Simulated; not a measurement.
`C[Si](N)(N)N` + H–F → `N[Si](N)(N)F` + CH₄  (ligand exchange at the Si–C bond)

Calculated with an electronic-structure code (gas phase, PBE0-D4/def2-TZVP geometries, no zero-point term in ΔE). CBS: MP2 limit from def2 TZ/QZ plus the TZ coupled-cluster correction, frozen cores. This one scheme is used for every species. DFT in def2-TZVPP. B3LYP here is the variant with VWN-RPA as its local correlation; programs differ in this. HSE06 is defined as in plane-wave codes. Each species was taken in one conformer, which may not be the lowest.

`C[Si](N)(N)N`:

Cartesian coordinates in Å:
```
C 0.130 1.621 -0.468
Si 0.001 -0.164 0.071
N -1.670 -0.421 0.398
N 0.830 -1.065 -1.141
N 0.767 -0.661 1.522
H 1.174 1.906 -0.616
H -0.399 1.800 -1.409
H -0.301 2.285 0.285
H -2.371 0.033 -0.163
H -1.991 -1.321 0.717
H 0.780 -0.781 -2.105
H 0.905 -2.067 -1.063
H 1.767 -0.761 1.558
H 0.379 -0.404 2.413
```

H–F:

Cartesian coordinates in Å:
```
F 0.390 -0.219 0.106
H -0.390 0.219 -0.106
```

`N[Si](N)(N)F`:

```xyz
11

N    -0.446   -0.462   -1.492
Si    0.056   -0.297    0.123
N     1.496    0.601    0.199
N    -1.159    0.445    1.049
F     0.331   -1.760    0.729
H    -0.072   -1.157   -2.114
H    -1.351   -0.133   -1.775
H     1.907    0.974   -0.638
H     2.150    0.530    0.958
H    -1.928   -0.061    1.453
H    -0.985    1.321    1.507
```

CH₄:

Z-matrix (Å, degrees):
```
C
H 1 1.090
H 1 1.090 2 109.5
H 1 1.090 2 109.5 3 -120.0
H 1 1.090 2 109.5 3 120.0
```

```csv
level,ΔE (kJ/mol),difference from CCSD(T)/CBS
PBE-D4,-156.9,6.3
revPBE-D4,-152.6,10.6
BLYP-D4,-168.7,-5.5
r2SCAN-D4,-171.6,-8.4
B97M-V,-176.4,-13.2
PBE0-D4,-160.2,3.0
B3LYP-D4,-171.9,-8.7
r2SCANh-D4,-171.5,-8.3
r2SCAN0-D4,-171.5,-8.3
HSE06-D4,-160.0,3.2
BHLYP-D4,-178.8,-15.6
CAM-B3LYP-D4,-177.6,-14.4
ωB97X-V,-169.5,-6.3
ωB97M-V,-168.8,-5.6
B2PLYP,-174.8,-11.6
PBE-QIDH,-164.9,-1.7
revPBE,-162.1,1.1
BLYP,-178.0,-14.8
r2SCAN,-173.1,-9.9
PBE0,-164.5,-1.3
B3LYP,-179.3,-16.1
r2SCANh,-173.1,-9.9
r2SCAN0,-173.2,-10.0
HSE06,-164.0,-0.8
BHLYP,-184.9,-21.7
CAM-B3LYP,-182.1,-18.9
LC-ωPBE,-169.8,-6.6
RPA@PBE/def2-TZVPP,-160.5,2.7
HF/def2-SVP,-188.7,-25.5
CCSD/def2-SVP,-170.6,-7.4
CCSD(T)/def2-SVP,-167.6,-4.4
HF/def2-TZVPP,-193.4,-30.2
MP2/def2-TZVPP,-161.7,1.5
SCS-MP2/def2-TZVPP,-167.4,-4.2
CCSD/def2-TZVPP,-167.2,-4.0
CCSD(T)/def2-TZVPP,-163.2,0.0
HF/def2-QZVPP,-195.1,-31.9
MP2/def2-QZVPP,-162.3,0.9
SCS-MP2/def2-QZVPP,-168.0,-4.8
HF/CBS(def2),-195.3,-32.1
CCSD(T)/CBS,-163.2,0
```

Largest T1 diagnostic among the species: 0.010.

From BLYP to BHLYP (50 % exact exchange), in def2-TZVPP and without D4, ΔE moves by −6.9 kJ/mol. The D4 term adds +7.4 kJ/mol with B3LYP and +4.3 kJ/mol with PBE0; it sums over pairs of atoms, weighted by their polarisabilities, and B3LYP, whose exchange is more repulsive, gets the larger term. In def2-TZVPP, CCSD(T) changes the Hartree–Fock value by +30.1 kJ/mol (the triples alone add +4.0 kJ/mol) and MP2 changes it by +31.7 kJ/mol.

CCSD(T)/CBS has its own doubt, a few kJ/mol and more with outer-core shells, so smaller differences from it don't rank the levels.

Wall times of runs on species here (2 to 14 atoms): revPBE-D4/def2-TZVPP single point (4 runs), 0.15 to 3.1 s each on 2 to 4 threads; PBE-D4/def2-TZVPP single point (4 runs), 0.2 to 3.9 s each on 2 to 4 threads; r2SCAN0-D4/def2-TZVPP single point (4 runs), 0.45 to 8 s each on 2 to 4 threads; CCSD(T)/def2-QZVPP single point (2 runs), 0.75 to 4.8 s each on 2 threads; wB97M-V/def2-TZVPP single point (4 runs), 0.55 to 17 s each on 2 to 4 threads; PBE0-D4/def2-TZVP vibrational analysis (4 runs), 1.2 s to 3.6 min each on 2 to 4 threads. They ran on Arm Neoverse N1 or Intel Xeon at 2.8 GHz (where recorded). Some hosts were shared, so the times are rough. The program was a development build.
